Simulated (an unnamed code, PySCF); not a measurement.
Complex: NH3 (SMILES N) (first 4 atoms) with CHF3 (SMILES FC(F)F); geometry from B3LYP-D3(BJ)/def2-TZVP, rigid monomers moved along the line of their centres of mass till N1···H9 is 2.04 Å.
(charge 0, multiplicity 1):
```tsv
atom	x (Å)	y (Å)	z (Å)
N	-0.0733	-0.1000	0.0294
H	0.7195	-0.6063	-0.3493
H	-0.9114	-0.5810	-0.2784
H	-0.0779	0.8174	-0.4029
F	1.2763	0.4657	3.5651
C	0.0532	0.0883	3.1492
F	-0.8365	0.9851	3.6134
F	-0.2265	-1.1015	3.7126
H	0.0125	0.0246	2.0598
```

Counterpoise-corrected where a basis set is named; no monomer relaxation.

Cores are frozen in the correlated methods. CBS(a, b) extrapolates the correlation energy as X⁻³ and adds the Hartree–Fock energy of set b.

Run with the unnamed code (Gaussian basis) for Hartree–Fock, density functionals and correlated methods; PySCF for the dispersion terms.

PBE/def2-TZVPPD gives -142.3 meV for the interaction energy.

Q: How do the other levels lie against it? Give each less PBE: PBE-D3(BJ)/def2-TZVPPD, r2SCAN/def2-TZVPPD, PBE0/def2-TZVPPD, wB97M-V/def2-TZVPPD, MP2/CBS(aug-cc-pVDZ, aug-cc-pVTZ), MP2/CBS(aug-cc-pVDZ, aug-cc-pVTZ) + ΔCCSD(T)/aug-cc-pVDZ.

A: PBE-D3(BJ)/def2-TZVPPD -29.6; r2SCAN/def2-TZVPPD 8.7; PBE0/def2-TZVPPD -13.1; wB97M-V/def2-TZVPPD -12.3; MP2/CBS(aug-cc-pVDZ, aug-cc-pVTZ) -13.8; MP2/CBS(aug-cc-pVDZ, aug-cc-pVTZ) + ΔCCSD(T)/aug-cc-pVDZ -12.8 meV. 1 of 6 lie above PBE; the widest gap is to PBE-D3(BJ)/def2-TZVPPD.

The unnamed code is a quantum-chemistry and plane-wave program.
